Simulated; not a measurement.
Consider the formal exchange of groups at a B–C bond: `FB(F)C(F)(F)F` + `COCO` → `COB(F)F` + `OCC(F)(F)F`.

Program: an electronic-structure code. Geometries: PBE0-D4/def2-TZVP. ΔE: electronic, gas phase. CBS: MP2 limit from def2 TZ/QZ plus the TZ coupled-cluster correction, frozen cores. This one scheme is used for every species. DFT in def2-TZVPP. Each species was taken in one conformer, which may not be the lowest.

```tsv
level	ΔE (eV)
r2SCAN-D4	-1.88
r2SCAN	-1.88
```

(1) What does CCSD(T)/CBS give? (Best estimate.)

Largest T1 diagnostic among the species: 0.013.

Results:

(1) Computed: -1.91 eV. The listed levels differ from it by 0.03, 0.03 eV.

From PBE to PBE0 (25 % exact exchange), in def2-TZVPP and without D4, ΔE moves by −0.13 eV. In def2-TZVPP, CCSD(T) changes the Hartree–Fock value by +0.16 eV (the triples alone add +0.03 eV) and MP2 changes it by +0.13 eV.

CCSD(T)/CBS has its own doubt, a few kJ/mol and more with outer-core shells, so smaller differences from it don't rank the levels.

Wall-clock times of runs on species here: PBE0-D4/def2-TZVP vibrational analysis (3 runs), 39 s to 1.9 min each. They ran on 2 to 4 threads of AMD EPYC 9R45 or Arm Neoverse V2 (where recorded). Some shared hosts; development build.
